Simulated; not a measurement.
Values are calculated unless marked as measured or tabulated.
Species: Cf II. Configuration: [Rn] 5f9.5 7s1.5 (fractional occupations, a model configuration). Level of theory: Dirac Kohn-Sham, LDA (Slater exchange, Perdew-Wang correlation), spin-unpolarised, spherical densities, point nucleus; open shells fill j = l - 1/2 first (a radial shooting solver on a logarithmic mesh with Libxc functionals).

Spin-orbit splittings of the eigenvalues, e(l+1/2) - e(l-1/2), with zeta = 2 splitting/(2l+1) and mean radii in bohr:

| shell | occ. | splitting (eV) | zeta (eV) | <r> j=l-1/2 | <r> j=l+1/2 |
|---|---|---|---|---|---|
| 2p | 6 | 5268 | 3512 | 0.04100 | 0.05210 |
| 3p | 6 | 1234 | 822.6 | 0.1250 | 0.1448 |
| 3d | 10 | 240.5 | 96.20 | 0.1244 | 0.1301 |
| 4p | 6 | 332.1 | 221.4 | 0.2859 | 0.3243 |
| 4d | 10 | 59.51 | 23.81 | 0.3184 | 0.3295 |
| 4f | 14 | 16.31 | 4.661 | 0.3132 | 0.3186 |
| 5p | 6 | 84.96 | 56.64 | 0.6083 | 0.6895 |
| 5d | 10 | 12.60 | 5.041 | 0.7576 | 0.7857 |
| 5f | 9.5 | 1.665 | 0.4756 | 1.152 | 1.194 |
| 6p | 6 | 13.34 | 8.891 | 1.448 | 1.717 |

Run time: the calculation behind this needed 0.19 s of wall time on one thread of AMD EPYC 7R43. The host was shared with other jobs.
